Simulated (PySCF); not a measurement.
Spinor energies of Rn(58+) (radon, charge +58)

Start: [Ar] 3d10. Calculated with PySCF 2.14 in an even-tempered Gaussian basis (17 s from 6.1 bohr⁻², ratio 2.6; 15 p from 8 bohr⁻², ratio 2.6; 10 d from 8 bohr⁻², ratio 2.6; 5 f from 8.2 bohr⁻², ratio 2.8): generalised Hartree-Fock with the X2C-1e Hamiltonian and a Gaussian nucleus; spin-orbit coupling (SO) screened by Boettger's factors.

```json
{"spinor shell": "1s1/2", "electrons": "2", "ε, screened SO (eV)": "-102448.0", "weight of nominal j (screened SO)": "1.000", "rms radius, screened SO (bohr)": "0.0169"}
{"spinor shell": "2s1/2", "electrons": "2", "ε, screened SO (eV)": "-21601.1", "weight of nominal j (screened SO)": "1.000", "rms radius, screened SO (bohr)": "0.0681"}
{"spinor shell": "2p1/2", "electrons": "2", "ε, screened SO (eV)": "-20906.7", "weight of nominal j (screened SO)": "1.000", "rms radius, screened SO (bohr)": "0.0574"}
{"spinor shell": "2p3/2", "electrons": "4", "ε, screened SO (eV)": "-18136.0", "weight of nominal j (screened SO)": "1.000", "rms radius, screened SO (bohr)": "0.0661"}
{"spinor shell": "3s1/2", "electrons": "2", "ε, screened SO (eV)": "-7758.2", "weight of nominal j (screened SO)": "1.000", "rms radius, screened SO (bohr)": "0.170"}
{"spinor shell": "3p1/2", "electrons": "2", "ε, screened SO (eV)": "-7453.7", "weight of nominal j (screened SO)": "1.000", "rms radius, screened SO (bohr)": "0.162"}
{"spinor shell": "3p3/2", "electrons": "4", "ε, screened SO (eV)": "-6787.4", "weight of nominal j (screened SO)": "1.000", "rms radius, screened SO (bohr)": "0.178"}
{"spinor shell": "3d3/2", "electrons": "4", "ε, screened SO (eV)": "-6317.5", "weight of nominal j (screened SO)": "1.000", "rms radius, screened SO (bohr)": "0.154"}
{"spinor shell": "3d5/2", "electrons": "6", "ε, screened SO (eV)": "-6176.8", "weight of nominal j (screened SO)": "1.000", "rms radius, screened SO (bohr)": "0.158"}
```

```tsv
quantity	screened SO
E (hartree)	-20797.97881
M_J	0
⟨J²⟩	0.000
⟨L²⟩	0.122
⟨S²⟩	0.122
```

Breit and QED terms are absent; they matter most for the inner s and p1/2 levels.

Densities and radii are taken from the X2C orbitals without a picture-change correction, which distorts them close to the nucleus.

The PySCF run behind this took 11 s of wall time on one thread of Arm Neoverse V2. The host was shared, so the time is rough. Work shared with other runs, such as the integrals, isn't counted.
